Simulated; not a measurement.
Reactions of `COB(C)N`.

Gas-phase electronic energies from the program, PBE0-D4/def2-TZVP geometries. CBS: MP2 limit from def2 TZ/QZ plus the TZ coupled-cluster correction, frozen cores. This one scheme is used for every species. Double bonds are as drawn, so ΔE can hold a change between cis and trans. Functionals use def2-TZVPP. Elements past krypton have def2 core potentials. For Br, Cd, In outer-core shells are correlated without core-valence functions, which leaves a few kJ/mol of doubt a bond. Scalar relativity is left out up to krypton. One conformer a species, not always the lowest.

```json
{"reaction": "`COB(C)N` + `[OH][In]([Cl])[Br]` → `COB(N)Br` + `[CH3][In]([OH])[Cl]`", "HF/CBS(def2) (kcal/mol)": "18.4", "CCSD/CBS(def2) (kcal/mol)": "13.3", "PBE-D4 (kcal/mol)": "12.0"}
{"reaction": "`COB(C)N` + `CC1[SiH2][SiH2]1` → `CB(C)N` + `COC1[SiH2][SiH2]1`", "HF/CBS(def2) (kcal/mol)": "41.8", "CCSD/CBS(def2) (kcal/mol)": "40.0", "PBE-D4 (kcal/mol)": "35.9"}
{"reaction": "`COB(C)N` + `[SiH3]S` → `CBOC` + `N[SiH2]S`", "HF/CBS(def2) (kcal/mol)": "10.9", "CCSD/CBS(def2) (kcal/mol)": "11.2", "PBE-D4 (kcal/mol)": "12.3"}
{"reaction": "`COB(C)N` + `[CH3][In]([OH])[Cl]` → `COB(C)O` + `[CH3][In]([NH2])[Cl]`", "HF/CBS(def2) (kcal/mol)": "-3.9", "CCSD/CBS(def2) (kcal/mol)": "-3.2", "PBE-D4 (kcal/mol)": "-2.0"}
{"reaction": "`COB(C)N` + `F/C=C\\S` → `COB(C)F` + `N/C=C\\S`", "HF/CBS(def2) (kcal/mol)": "-20.6", "CCSD/CBS(def2) (kcal/mol)": "-19.4", "PBE-D4 (kcal/mol)": "-18.8"}
{"reaction": "`COB(C)N` + `C[S][Cd][Cl]` → `CSB(C)N` + `C[O][Cd][Cl]`", "HF/CBS(def2) (kcal/mol)": "37.5", "CCSD/CBS(def2) (kcal/mol)": "33.7", "PBE-D4 (kcal/mol)": "30.2"}
{"reaction": "`COB(C)N` + `CB(O)O` → `COB(C)O` + `CB(N)O`", "HF/CBS(def2) (kcal/mol)": "-3.1", "CCSD/CBS(def2) (kcal/mol)": "-3.0", "PBE-D4 (kcal/mol)": "-2.9"}
{"reaction": "`COB(C)N` + silanol → `COB(C)O[SiH3]` + NH₃", "HF/CBS(def2) (kcal/mol)": "-8.4", "CCSD/CBS(def2) (kcal/mol)": "-7.6", "PBE-D4 (kcal/mol)": "-6.4"}
{"reaction": "`COB(C)N` + `BN` → `BNB(C)N` + CH₃OH", "HF/CBS(def2) (kcal/mol)": "10.8", "CCSD/CBS(def2) (kcal/mol)": "10.0", "PBE-D4 (kcal/mol)": "10.4"}
{"reaction": "`COB(C)N` + `CCl` → `CB(N)CCl` + CH₃OH", "HF/CBS(def2) (kcal/mol)": "30.6", "CCSD/CBS(def2) (kcal/mol)": "27.2", "PBE-D4 (kcal/mol)": "25.7"}
```

(1) Give the CCSD(T)/CBS values in the same order. (Best estimate.)

Largest T1 diagnostic: 0.016, for `C[O][Cd][Cl]`.

Answers

(1) The calculation gave: 12.6, 39.5, 11.2, -3.0, -19.4, 32.7, -3.0, -7.6, 10.0, 26.8 kcal/mol.

Wall-clock times of runs on species here (4 to 15 atoms): PBE-D4/def2-TZVPP single point (28 runs), 0.7 to 15 s each on 2 to 4 threads, plus one NVIDIA H100 GPU for one of the runs; PBE0-D4/def2-TZVPP single point (28 runs), 0.46 to 17 s each on 2 to 4 threads, plus one NVIDIA H100 GPU for one of the runs; PBE0-D4/def2-TZVP relaxation (28 runs), 2.4 s to 2 min each on 2 to 4 threads, plus one NVIDIA H100 GPU for 3 of the runs; CCSD(T)/def2-TZVPP single point (28 runs), 1.6 s to 3.6 min each on 2 to 4 threads, plus one NVIDIA H100 GPU for 6 of the runs; PBE0-D4/def2-TZVP vibrational analysis (22 runs), 7.5 s to 3.4 min each on 2 to 4 threads. They ran on various AMD EPYC, Arm Neoverse and Intel Xeon processors (where recorded). Some hosts and some GPUs were shared, and the program was a development build.
